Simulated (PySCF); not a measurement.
This PySCF input asks for the NMR shieldings of `C=C[CH2][Ge@H]1[CH2][C@@H](C)[CH2]1`, C₇H₁₄Ge; the geometry comes from PBE0-D3(BJ)/def2-SVP.

```python
import basis_set_exchange as bse
import numpy as np
from pyscf import gto, dft
from pyscf.prop import nmr

atoms = """
C     3.479576    1.096600   -0.553514
C     3.078720   -0.145294   -0.265149
C     2.015102   -0.512064    0.710110
Ge    0.333620   -0.961026   -0.215487
C    -1.344668   -1.101639    0.820527
C    -2.020592   -0.204009   -0.250927
C    -3.127655    0.705384    0.254030
C    -0.796139    0.511565   -0.882302
H     3.057898    1.967139   -0.040240
H     4.245286    1.285995   -1.309813
H     3.534866   -0.979977   -0.813506
H     1.794583    0.316553    1.401302
H     2.303732   -1.389270    1.312131
H     0.571618   -2.106843   -1.224694
H    -1.238576   -0.565781    1.779200
H    -1.825393   -2.070820    1.014184
H    -2.442871   -0.874145   -1.021466
H    -2.742097    1.394410    1.024046
H    -3.950270    0.126870    0.704005
H    -3.549046    1.316392   -0.560269
H    -0.550888    1.438344   -0.335629
H    -0.869651    0.748437   -1.952587
"""
names = dict.fromkeys(["C", "Ge", "H"], "pcSseg-1")
basis = {el: gto.basis.parse(bse.get_basis(n, elements=[el], fmt="nwchem")) for el, n in names.items()}
mol = gto.M(atom=atoms, basis=basis, charge=0, verbose=0)
mf = dft.RKS(mol, xc="HYB_GGA_XC_WB97X_D")
mf.grids.level = 2
mf.grids.alignment = dft.numint.BLKSIZE   # the property module wants whole blocks of grid points
mf.conv_tol = 1e-9
mf.kernel()

calc = nmr.RKS(mf)   # GIAO
C = mf.mo_coeff
Co = C[:, mf.mo_occ > 0]
resp = mf.gen_response(singlet=True, hermi=2)
def vind(x):   # induced exchange potential for any number of trial vectors
    d = np.einsum("pi,xij,qj->xpq", C, 2 * x.reshape(-1, C.shape[1], Co.shape[1]), Co, optimize=True)
    return np.einsum("xpq,pi,qj->xij", resp(d - d.transpose(0, 2, 1)), C, Co, optimize=True).ravel()
mo1, _ = nmr.rhf.solve_mo1(calc, with_cphf=vind)
sigma = calc.kernel(mo1)
for i, s in enumerate(sigma):   # ppm
    print("%2d %-2s %9.2f" % (i, mol.atom_pure_symbol(i), np.trace(s) / 3))
```

Question: Give the expected output.

Answer: 
```
 0 C      63.28
 1 C      41.04
 2 C     159.15
 3 Ge   1400.90
 4 C     157.98
 5 C     153.66
 6 C     156.72
 7 C     158.17
 8 H      26.14
 9 H      26.27
10 H      25.43
11 H      29.63
12 H      29.61
13 H      26.84
14 H      30.41
15 H      29.86
16 H      29.21
17 H      30.59
18 H      30.19
19 H      30.18
20 H      30.45
21 H      29.86
```

These numbers come from an equivalent density-fitted implementation of the same equations, which agrees with the script to about 0.01 ppm for H and up to a few tenths of a ppm for heavy atoms, so last digits may differ.

Question: Turn these shieldings into chemical shifts. δ = σ(ref) − σ, references computed at the same level: TMS for ¹³C (184.54 ppm), ¹H (31.38 ppm); ⁷³Ge (1329.87 ppm) against GeMe4.

Answer: Averaging equivalent atoms: C 1: 143.5; C 0: 121.3; C 5: 30.9; C 6: 27.8; C 4/7: 26.5; C 2: 25.4; Ge 3: -71; H 10: 5.95; H 8: 5.24; H 9: 5.11; H 13: 4.54; H 16: 2.17; H 11/12: 1.76; H 15/21: 1.52; H 17/18/19: 1.06; H 14/20: 0.95 ppm. 

Relativistic effects, spin–orbit coupling among them, are left out; they matter for Ge and for the light atoms bonded to it.

Size and cost of the density-fitted run: 230 basis functions, 120 s wall time on 1 thread of an Arm Neoverse N1, shared host; peak memory 1.2 GiB.
